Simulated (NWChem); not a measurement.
```json
[
 {"": "A", "SMILES": "F[Si](OC)(F)Cl", "formula": "CH3ClF2OSi", "geometry optimised at": "B3LYP/6-31G* (spherical d)"},
 {"": "B", "SMILES": "[F][Sn]([Br])([OH])[F]", "formula": "SnHOBrF2", "geometry optimised at": "PBE0/def2-SVP"},
 {"": "C", "SMILES": "C=C1OC=CS1", "formula": "C4H4OS", "geometry optimised at": "PBE-D3(BJ)/def2-SVP"},
 {"": "D", "SMILES": "FBCC=C", "formula": "C3H6BF", "geometry optimised at": "PBE0/def2-SVP"}
]
```

Rank by dipole moment, lowest first, as NWChem gives it at HCTH/407/def2-SVP; def2 core potentials past Kr. Flexible species stand in one conformer each, which need not be the lowest.

D (0.81 D), B (1.27 D), C (1.60 D), A (2.42 D)
